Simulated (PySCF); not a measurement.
Cartesian coordinates in Å; atom numbers follow the order of the lines, from 1:
```xyz
16

In   -0.5704    1.0472    1.8626
H     0.5588   -0.0591    2.5617
H    -1.5783    2.2777    2.5139
Se   -2.1373   -0.5373    0.3180
C    -1.0092   -2.1437    0.2463
In   -1.0344    0.8197   -1.7554
H    -2.1841    1.9779   -2.2917
H    -0.1092   -0.3902   -2.5766
Se    0.8087    2.1055   -0.2254
C     2.2148    0.7342   -0.3093
H    -0.1652   -2.0477    0.9409
H    -1.6333   -2.9986    0.5359
H    -0.6359   -2.2890   -0.7756
H     3.1404    1.2242   -0.6363
H     2.3606    0.2939    0.6852
H     1.9397   -0.0485   -1.0278
```

Geometry: PBE0-D3(BJ)/def2-SVP; GIAO shifts from PySCF, gas phase, scalar relativity only through the core potential, averaged over equivalent atoms.

At PBE0/pcSseg-1 (def2-TZVP on In) (266 basis functions, 91 s wall time on 1 thread of an Intel Xeon Platinum 8375C, shared host):
```json
{"atoms": "H2/H3/H7/H8", "δ (ppm)": "5.60"}
{"atoms": "H11/H12/H13/H14/H15/H16", "δ (ppm)": "2.35"}
{"atoms": "Se4/Se9", "δ (ppm)": "-271.0"}
{"atoms": "C5/C10", "δ (ppm)": "18.4"}
```

δ = σ(ref) − σ, references computed at the same level: 1H (σ = 31.27 ppm), 13C (σ = 184.41 ppm) against TMS; 77Se (σ = 1769.71 ppm) against Me2Se.

What do these become at wB97X-D/pcSseg-1 (def2-TZVP on In)?

Results:


```csv
atoms,δ at wB97X-D/pcSseg-1 (def2-TZVP on In),change
H2/H3/H7/H8,5.47,-0.13
H11/H12/H13/H14/H15/H16,2.26,-0.09
Se4/Se9,-291.0,-20.0
C5/C10,16.7,-1.7
```

Scale: 1H (σ = 31.38 ppm), 13C (σ = 184.54 ppm) against TMS; 77Se (σ = 1763.06 ppm) vs Me2Se (reference shieldings calculated alike).

The largest change is at Se4/Se9 (selenium bonded to C, 2 In). Cost: 266 basis functions, 110 s wall time on 1 thread of an Intel Xeon Platinum 8375C, shared host.

In is described by an effective core potential, so it has no shielding of its own here; spin–orbit effects on the atoms bonded to it, which can be large, are absent, and the values of these neighbours are rough. Relativistic effects, spin–orbit coupling among them, are left out; they matter for Se and for the light atoms bonded to it.
